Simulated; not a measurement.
Results of a calculation; reference values are marked as such.
Cs2+, 53 electrons, occupied as [Kr] 4d10 5s2 5p3 4f2 (not the ground configuration). Code: a radial shooting solver on a logarithmic mesh with Libxc functionals. Model: Dirac Kohn-Sham, LDA (Slater exchange, Perdew-Zunger correlation), spin-unpolarised, spherical densities, point nucleus; open shells fill j = l - 1/2 first.

Normalised radial functions P(r) = r R(r) (large component), r in bohr:

| r | 4d3/2 | 5p1/2 | 4f5/2 |
|---|---|---|---|
| 0.001223 | 0.0000 | 0.0018 | 0.0000 |
| 0.001645 | 0.0000 | 0.0027 | 0.0000 |
| 0.002194 | 0.0001 | 0.0039 | 0.0000 |
| 0.00295 | 0.0001 | 0.0059 | 0.0000 |
| 0.003966 | 0.0002 | 0.0090 | 0.0000 |
| 0.005332 | 0.0005 | 0.0138 | 0.0000 |
| 0.007168 | 0.0011 | 0.0214 | 0.0000 |
| 0.009638 | 0.0024 | 0.0330 | 0.0000 |
| 0.01285 | 0.0051 | 0.0497 | 0.0000 |
| 0.01728 | 0.0109 | 0.0741 | 0.0000 |
| 0.02324 | 0.0230 | 0.1063 | 0.0001 |
| 0.03124 | 0.0471 | 0.1438 | 0.0004 |
| 0.042 | 0.0928 | 0.1773 | 0.0011 |
| 0.05647 | 0.1725 | 0.1879 | 0.0030 |
| 0.07531 | 0.2930 | 0.1505 | 0.0075 |
| 0.1013 | 0.4559 | 0.0426 | 0.0183 |
| 0.1361 | 0.6139 | -0.1208 | 0.0414 |
| 0.183 | 0.6659 | -0.2583 | 0.0858 |
| 0.2461 | 0.4813 | -0.2423 | 0.1611 |
| 0.3309 | 0.0016 | -0.0089 | 0.2700 |
| 0.4413 | -0.6211 | 0.3018 | 0.3957 |
| 0.5933 | -1.1091 | 0.4165 | 0.5136 |
| 0.7977 | -1.1778 | 0.1374 | 0.5865 |
| 1.072 | -0.8668 | -0.3793 | 0.6055 |
| 1.442 | -0.4508 | -0.7690 | 0.5838 |
| 1.923 | -0.1651 | -0.8014 | 0.5370 |
| 2.586 | -0.0370 | -0.5425 | 0.4646 |
| 3.476 | -0.0045 | -0.2374 | 0.3654 |
| 4.674 | -0.0003 | -0.0623 | 0.2453 |
| 6.283 | 0.0000 | -0.0085 | 0.1270 |
| 8.448 | 0.0000 | -0.0005 | 0.0440 |

4d3/2: eigenvalue -91.603 eV, 1 radial node at r = 0.331 bohr, <r> = 0.835 bohr, 90 % of the charge inside 1.27 bohr. 5p1/2: eigenvalue -31.207 eV, 3 radial nodes at r = 0.110, 0.334, 0.868 bohr, <r> = 1.94 bohr, 90 % of the charge inside 2.83 bohr. 4f5/2: eigenvalue -8.217 eV, 0 radial nodes, <r> = 2.27 bohr, 90 % of the charge inside 4.27 bohr.

The calculation behind this needed 0.24 s on one thread (processor not recorded).
